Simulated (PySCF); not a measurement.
C7H16N2Si.
Cartesian coordinates in Å at the PBE0-D3(BJ)/def2-SVP level; atoms count from 1:
```
atom  x, y, z in Å
C1     0.277    2.012    1.291
C2    -0.058    1.370   -0.044
C3     1.126    1.401   -1.033
C4     1.831    0.051   -0.798
N5     0.936   -0.664    0.107
Si6    1.321   -1.629    1.495
N7    -0.341   -0.061    0.116
C8    -1.203   -0.590   -0.904
C9    -2.677   -0.478   -0.666
C10   -1.996   -1.812   -0.574
H11   -0.560    1.898    1.996
H12    0.489    3.085    1.165
H13    1.164    1.542    1.742
H14   -0.953    1.851   -0.468
H15    1.788    2.261   -0.857
H16    0.765    1.476   -2.070
H17    2.826    0.170   -0.340
H18    1.980   -0.487   -1.752
H19    2.757   -2.023    1.350
H20    0.484   -2.866    1.561
H21    1.139   -0.903    2.794
H22   -0.856   -0.493   -1.945
H23   -2.982   -0.007    0.272
H24   -3.328   -0.272   -1.519
H25   -2.165   -2.544   -1.367
H26   -1.851   -2.237    0.422
```

All values: PBE0/pcSseg-1 (PySCF, non-relativistic), on one gas-phase PBE0-D3(BJ)/def2-SVP geometry that isn't relaxed in the solvent. The solvent is an IEF-PCM continuum (cavity from Bondi-type radii × 1.2). Specific hydrogen bonds and non-electrostatic terms are outside this model.

Gas phase at PBE0/pcSseg-1: HOMO -6.02 eV, LUMO 0.95 eV, dipole 1.91 D.

**Question.** What does the continuum do to the energy, the frontier levels and the dipole at PBE0/pcSseg-1 in chloroform and dimethylsulfoxide?

**Answer.** 
| solvent | ε | E(solvent) − E(gas) (kJ/mol) | polarisation term (kJ/mol) | distortion of the solute (kJ/mol) | HOMO (eV) | LUMO (eV) | dipole (D) |
| --- | --- | --- | --- | --- | --- | --- | --- |
| chloroform | 4.711 | -7.77 | -8.49 | 0.72 | -6.00 | 0.97 | 2.38 |
| dimethylsulfoxide | 46.83 | -11.58 | -13.34 | 1.76 | -6.02 | 0.95 | 2.64 |

The polarisation term is half the interaction of the solute with the surface charges that it induces; the rest is the cost of distorting the solute's density. The sum is the electrostatic part of solvation alone. From chloroform to dimethylsulfoxide the lowering changes by a factor 1.49, Onsager's factor (ε − 1)/(2ε + 1) by 1.36 and ε itself by 9.9.

**Question.** Which radius a makes the point-dipole formula ΔE = −[(ε − 1)/(2ε + 1)]·μ²/a³ give the value in dimethylsulfoxide, with the gas-phase dipole?

**Answer.** μ = 0.751 au and |ΔE| = 0.00441 Eh give a = 2.09 Å; the farthest nucleus lies 3.68 Å from the centroid of the nuclei, so such a sphere wouldn't even hold the nuclei. The formula assumes a rigid point dipole at the centre of a sphere.

**Question.** Give the dipole vector in the frame of the coordinates (D, pointing from negative to positive charge), gas and dimethylsulfoxide.

**Answer.** Gas (0.08, 1.35, -1.34), solvent (0.27, 1.85, -1.87). Its length changes by +39 % and its direction by 4°.

**Question.** Which Hirshfeld charges (PBE0/pcSseg-1) respond most in chloroform (means over atoms taken as equivalent)?

**Answer.** 
| atoms | environment | gas (e) | solvent (e) | change |
| --- | --- | --- | --- | --- |
| N7 | hydrazine nitrogen | -0.043 | -0.048 | -0.005 |
| C10 | three-membered-ring carbon | -0.093 | -0.097 | -0.004 |
| H22 | methine hydrogen | +0.034 | +0.038 | +0.004 |
| H15 | methylene hydrogen | +0.042 | +0.045 | +0.003 |
| H16 | methylene hydrogen | +0.036 | +0.039 | +0.003 |
| H24 | methylene hydrogen | +0.046 | +0.049 | +0.003 |

Cost: 3 timed runs behind this (PBE0/pcSseg-1 NMR shielding; inputs of 26 atoms) took 77 to 81 s of wall time each, on one thread of Arm Neoverse V1. The hosts were shared, so the times are rough.
